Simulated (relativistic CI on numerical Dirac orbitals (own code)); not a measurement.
Crystal-field levels of Bk³⁺, 5f8

Calculated by Dirac-Coulomb-Breit CI, orbitals from a KLI potential per configuration, a model potential for QED, valence Slater integrals scaled by 0.85, one configuration in a parametric crystal field (own radial code).

Field parameters in Wybourne normalisation. The field is a parameter set, without covalency.

S and J are read from ⟨S²⟩ = S(S + 1) and ⟨J²⟩ = J(J + 1) of each level; they are not fictitious spins.

D3d, B20 = 1750, B40 = 2710, B43 = -1970, B60 = -980, B63 = -1710, B66 = -610 cm⁻¹, the lowest 16 levels:

| E (cm⁻¹) | Degeneracy | Irrep | S | J |
| --- | --- | --- | --- | --- |
| 0.0 | 2 | E | 2.76 | 5.99 |
| 77.9 | 1 | A1 | 2.75 | 5.99 |
| 81.8 | 1 | A2 | 2.75 | 6.00 |
| 136 | 2 | E | 2.76 | 5.98 |
| 373 | 1 | A1 | 2.76 | 5.98 |
| 447 | 1 | A2 | 2.75 | 5.98 |
| 685 | 2 | E | 2.75 | 5.97 |
| 902 | 2 | E | 2.75 | 5.97 |
| 986 | 1 | A1 | 2.74 | 5.96 |
| 4451 | 2 | E | 2.54 | 4.07 |
| 4671 | 2 | E | 2.78 | 4.80 |
| 4672 | 1 | A1 | 2.53 | 4.04 |
| 4836 | 1 | A1 | 2.58 | 4.18 |
| 4928 | 1 | A2 | 2.83 | 4.91 |
| 4934 | 2 | E | 2.67 | 4.48 |
| 5055 | 2 | E | 2.77 | 4.76 |

C2v, B20 = 1740, B22 = 560, B40 = -370, B42 = 410, B44 = 1390, B60 = -170, B62 = -300, B64 = -1080, B66 = 40 cm⁻¹, the lowest 10 levels:

```json
{"E (cm⁻¹)": "0.0", "Degeneracy": "1", "S": "2.76", "J": "5.99"}
{"E (cm⁻¹)": "0.7", "Degeneracy": "1", "S": "2.76", "J": "5.99"}
{"E (cm⁻¹)": "293", "Degeneracy": "1", "S": "2.76", "J": "5.99"}
{"E (cm⁻¹)": "302", "Degeneracy": "1", "S": "2.76", "J": "5.99"}
{"E (cm⁻¹)": "495", "Degeneracy": "1", "S": "2.76", "J": "5.99"}
{"E (cm⁻¹)": "513", "Degeneracy": "1", "S": "2.75", "J": "5.99"}
{"E (cm⁻¹)": "594", "Degeneracy": "1", "S": "2.75", "J": "5.99"}
{"E (cm⁻¹)": "721", "Degeneracy": "1", "S": "2.75", "J": "5.99"}
{"E (cm⁻¹)": "741", "Degeneracy": "1", "S": "2.75", "J": "6.00"}
{"E (cm⁻¹)": "751", "Degeneracy": "1", "S": "2.75", "J": "5.98"}
```

The next free-ion level lies 4473 cm⁻¹ above the lowest; the field splits the ground level into components whose J stays near 6 as long as their spread is small against that gap.

Levels of this model without a field, named by their leading LS term: 7F_6 0, 7F_4 4473, 7F_5 4771, 7F_3 7462, 7F_2 8060, 7F_1 9483, 7F_0 9756, 7F_4 15779 cm⁻¹.
